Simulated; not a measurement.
Ac+, 88 electrons, occupied as [Rn] 7s2.

All-electron calculation, non-relativistic Kohn-Sham, PBEsol, spin-polarised, spherical densities, point nucleus; relativity is left out, which matters for an element this heavy. Program: a radial shooting solver on a logarithmic mesh with Libxc functionals.

Energy parts (hartree):
| part | energy |
|---|---|
| total | -23720.8452 |
| kinetic | 23715.4384 |
| electron-nucleus | -56266.9924 |
| Hartree | 9237.7763 |
| exchange-correlation | -407.0676 |

Orbitals (lengths in bohr, moments of r in powers of bohr; <r^-3> diverges for s and p1/2; r(90%) holds 90 % of the orbital's charge):
| orbital | occ. | eigenvalue (hartree) | <r^-3> | r(90%) |
|---|---|---|---|---|
| 1s | 2 | -3444.587 | - | 0.0302 |
| 2s | 2 | -593.0552 | - | 0.109 |
| 2p | 6 | -573.0889 | 25350 | 0.0969 |
| 3s | 2 | -147.6343 | - | 0.259 |
| 3p | 6 | -137.9395 | 5690 | 0.251 |
| 3d | 10 | -119.8161 | 1031 | 0.226 |
| 4s | 2 | -36.46624 | - | 0.545 |
| 4p | 6 | -32.05684 | 1439 | 0.551 |
| 4d | 10 | -23.85343 | 237.5 | 0.562 |
| 4f | 14 | -12.55076 | 59.29 | 0.577 |
| 5s | 2 | -7.99682 | - | 1.13 |
| 5p | 6 | -6.34601 | 325.6 | 1.20 |
| 5d | 10 | -3.50042 | 43.43 | 1.39 |
| 6s | 2 | -1.46449 | - | 2.53 |
| 6p | 6 | -1.00727 | 53.71 | 2.87 |
| 7s | 2 | -0.31235 | - | 6.08 |

The highest occupied level is 7s at -8.500 eV. Summed over all electrons, <r^2> = 97.45 bohr^2, which gives a Langevin (diamagnetic) susceptibility term of -77.2 x 10^-6 cm^3/mol. The density falls to 0.001 e/bohr^3 at r = 5.39 bohr. For comparison, the ionisation energy in NIST's Atomic Spectra Database is 11.75 eV (semi-empirical). In exact Kohn-Sham theory the highest level is minus the ionisation energy, but local and semilocal functionals leave it too shallow, through self-interaction and a potential that decays too fast; potentials with the right tail come closer.

Cost: the calculation behind this took 0.33 s of wall time on one thread (processor not recorded).
